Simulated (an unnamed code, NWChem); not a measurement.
# Worked example: H3NO + B(CH3)2(SiH3) → SiH3(OH) + B(CH3)2(NH2)

Species: H3NO (hydroxylamine) `NO`, singlet; B(CH3)2(SiH3), singlet; SiH3(OH) (silanol), singlet; B(CH3)2(NH2), singlet. The partners trade NH2 for SiH3: O–NH2 and B–SiH3 bonds give way to O–SiH3 and B–NH2.

Shapes, held fixed at every level: PBE0-D4/def2-TZVP. Flexible molecules stand in one conformer, not always the lowest. Programs: unnamed code, NWChem 7.3.0. The zero-point and thermal change to 298 K, harmonic and unscaled (PBE0-D4/def2-TZVP), is +3.1 kJ/mol.

At CCSD(T)/CBS estimate; 1 Eh = 2625.50 kJ/mol:

```
      species  energy (Eh)
         H3NO  -131.613501
B(CH3)2(SiH3)  -395.385824
     SiH3(OH)  -366.690417
 B(CH3)2(NH2)  -160.489878
```

Work out ΔH(298 K) of the reaction at this level.


1. Products less reactants: (-366.690417) + (-160.489878) − [(-131.613501) + (-395.385824)] = -0.180970 Eh = -475.1 kJ/mol.
2. With the thermal change: -475.1 + (+3.1) = -472.0 kJ/mol.

Other levels give -475.5 (MP2/def2-SVP) to -432.5 kJ/mol (B3LYP/6-31G* (Cartesian functions)). No measured value is set beside it here. The CBS estimate extrapolates MP2 from def2-TZVPP and def2-QZVPP and adds CCSD(T) − MP2 in the triple-zeta set, cores frozen. The median of the other levels is -456.5 kJ/mol.
